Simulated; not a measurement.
Question: The seaborgium ion Sg97+, 9 electrons, occupied as [He] 2s2 2p5 (the NIST ground configuration). All-electron calculation, scalar-relativistic Kohn-Sham, BLYP, spin-unpolarised, spherical densities, point nucleus. Program: a radial shooting solver on a logarithmic mesh with Libxc functionals. Some entries of the table are withheld. Estimate them.

| orbital | occ. | eigenvalue (eV) | <r> (bohr) | <r^2> (bohr^2) |
|---|---|---|---|---|
| 1s | 2 | -178414.4 | 0.01079 | 0.0001681 |
| 2s | 2 | (1) | (2) | (3) |
| 2p | 5 | -36673.70 | 0.04370 | 0.002342 |
| 3s | 0 | (4) | 0.1102 | (5) |
| 3p | 0 | -15945.27 | 0.1152 | 0.01542 |
| 3d | 0 | -14864.29 | 0.1030 | (6) |

Answer: 
(1) 2s eigenvalue (eV): -44081.41
(2) 2s <r> (bohr): 0.04475
(3) 2s <r^2> (bohr^2): 0.002399
(4) 3s eigenvalue (eV): -18065.88
(5) 3s <r^2> (bohr^2): 0.01394
(6) 3d <r^2> (bohr^2): 0.01223

Cost: the calculation behind this took 0.08 s on one thread (processor not recorded).
